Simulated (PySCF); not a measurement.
Cu(py)F, C5H5CuFN (singlet state).
Cartesian coordinates in Å at the PBE0-D3(BJ)/def2-SVP level; atoms count from 1:
```xyz
13
C5H5CuFN angstrom
Cu     0.0169   -0.0244   -2.8068
N      0.0069   -0.0125   -0.9233
C      0.7895   -0.8534   -0.2264
C      0.8122   -0.8741    1.1620
C     -0.0050    0.0096    1.8623
C     -0.8168    0.8812    1.1408
C     -0.7821    0.8388   -0.2470
H      1.4155   -1.5297   -0.8123
H      1.4665   -1.5776    1.6800
H     -0.0092    0.0188    2.9543
H     -1.4754    1.5924    1.6423
H     -1.4032    1.5057   -0.8491
F      0.0147   -0.0269   -4.5547
```

Computed with PBE0-D3(BJ)/def2-SVP geometry optimisation, gas phase in PySCF.

**Question.** Which atoms are bound to Cu1, and at what distances?

**Answer.** 2 atoms: F13 1.748 Å, N2 1.884 Å. The nearest atom not counted as bound is C7, at 2.82 Å (others tie with it).

**Question.** What is the shape at Cu1?

**Answer.** Linear: angle 179.5°.

**Question.** What are the other bond lengths?

**Answer.** N2–C3, N2–C7 1.343 Å; C3–C4, C6–C7 1.389 Å; C3–H8, C7–H12 1.092 Å; C4–C5, C5–C6 1.393 Å; C4–H9, C6–H11 1.091 Å; C5–H10 1.092 Å.

**Question.** Give some angles away from the centre.

**Answer.** Cu1–N2–C3 120.8°, C3–N2–C7 118.5°, N2–C3–C4 122.5°, C3–C4–C5 118.9°, C4–C5–C6 118.6°, N2–C7–C6 122.5°.

**Question.** What are the rotational constants (commonest isotopes, rigid rotor)?

**Answer.** A = 5982, B = 752.2, C = 668.2 MHz: a near-prolate asymmetric top.

Point group: C2v (tolerance 0.08 Å). Charge 0, singlet. No PBE0-D3(BJ)/def2-SVP frequencies stand behind this structure, so it isn't proved a minimum.

The PBE0-D3(BJ)/def2-SVP geometry optimisation behind this (13 atoms in its input) took 3.9 min on one thread of Intel Xeon at 2.7 GHz, with a peak memory of 0.63 GiB. The host was shared, so the time is rough.
